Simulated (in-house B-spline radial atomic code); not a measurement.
The numbers below are computed, except where a source is named.
# Extrapolating the RPA correlation energy in partial waves: U6+

All-electron RPA on PBE0 orbitals from a B-spline radial code for spherical atoms, scalar-relativistic (spin-free one-electron X2C), finite nucleus, configuration [Xe] 4f14 5d10 6s2 6p6. Without the two-electron picture change, the correlation of inner shells comes somewhat too large for so heavy an element. Spin-orbit coupling, left out, splits p levels strongly here. With empty states up to angular momentum L the sums are:

```
L  E_c(L) (hartree)
5         -6.716462
6         -7.161672
7         -7.404184
8         -7.542661
```

For large l each further wave adds A/(l + 1/2)⁴, because the basis must build the cusp where two electrons meet.

Q: Estimate the limit from L = 7 and L = 8.

A: Wave 8 adds -0.138477, against a sum of (l + 1/2)⁻⁴ of 1.91569e-04, so A = -722.86. The sum over l > 8 is ζ(4, 9.5) = 4.5445e-04, close to 1/(3 × 9³) = 4.5725e-04. The tail is -0.328507 and the limit -7.87117 hartree.

Q: How good is the estimate?

A: A run to L = 11 sums to -7.70871 and extrapolates to -7.81913 hartree, 11.38 millihartree from the run before, so it has not settled and is itself too deep. The estimate differs from that by -52.04 millihartree, while the bare sum at L = 8 misses 276.5 millihartree (3.5 %).

Timing: 7 timed runs behind this needed 5.2 to 9.5 s of wall time each (median 7.2 s), on one thread (processor not recorded).
